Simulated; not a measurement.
Np III, configuration [Rn] 5f4 7s1 (not the ground configuration).

All-electron calculation, Dirac Kohn-Sham, LDA (Slater exchange, VWN5 correlation), spin-unpolarised, spherical densities, point nucleus; open shells fill j = l - 1/2 first. Program: a radial shooting solver on a logarithmic mesh with Libxc functionals.

Energy parts (hartree):
part                       energy
total                 -28864.4129
kinetic                35632.7797
electron-nucleus      -74722.3939
Hartree                10698.6739
exchange-correlation    -473.4726

Orbitals (lengths in bohr, moments of r in powers of bohr; r(max) is where P^2 peaks; r(90%) holds 90 % of the orbital's charge):
orbital  occ.  eigenvalue (hartree)  r(90%)      <r^2>    r(max)
1s1/2       2             -4368.244  0.0249  0.0002537  0.007957
2s1/2       2             -819.6501  0.0880   0.003732   0.04774
2p1/2       2             -790.6433  0.0762   0.002566   0.03397
2p3/2       4             -642.2506  0.0899   0.003731   0.04305
3s1/2       2             -208.0388   0.214    0.02416    0.1349
3p1/2       2             -194.8673   0.206    0.02168    0.1248
3p3/2       4             -160.5806   0.232    0.02780    0.1428
3d3/2       4             -139.8191   0.207    0.02082    0.1096
3d5/2       6             -132.9039   0.214    0.02245    0.1144
4s1/2       2             -53.74263   0.451     0.1118    0.2999
4p1/2       2             -47.79860   0.454     0.1114    0.2958
4p3/2       4             -38.80064   0.505     0.1389    0.3308
4d3/2       4             -29.36333   0.512     0.1378    0.3182
4d5/2       6             -27.71483   0.528     0.1465    0.3282
4f5/2       6             -15.29292   0.534     0.1392    0.2781
4f7/2       8             -14.85921   0.542     0.1435    0.2824
5s1/2       2             -12.45665   0.922     0.4769    0.6211
5p1/2       2             -10.12713   0.966     0.5173    0.6384
5p3/2       4              -7.95556    1.08     0.6458    0.7110
5d3/2       4              -4.55449    1.23     0.8153    0.7667
5d5/2       6              -4.23227    1.27     0.8706    0.7905
5f5/2       4              -0.71419    2.19      2.260     1.013
5f7/2       0              -0.67804    2.26      2.395     1.033
6s1/2       2              -2.37714    2.04      2.302     1.318
6p1/2       2              -1.69689    2.30      2.872     1.436
6p3/2       4              -1.33585    2.64      3.762     1.631
6d3/2       0              -0.58870    3.88      7.727     2.177
6d5/2       0              -0.56085    4.03      8.351     2.268
7s1/2       1              -0.59640    4.82      12.85     3.106
7p1/2       0              -0.44529    5.64      17.54     3.623
7p3/2       0              -0.38959    6.24      21.64     4.073

The highest occupied level is 7s1/2 at -16.229 eV. The configuration is held as typed, so some empty levels lie below it. Summed over all electrons, <r^2> = 65.21 bohr^2, which gives a Langevin (diamagnetic) susceptibility term of -51.6 x 10^-6 cm^3/mol.

Cost: the run behind this took 0.31 s of wall time on one thread (processor not recorded).
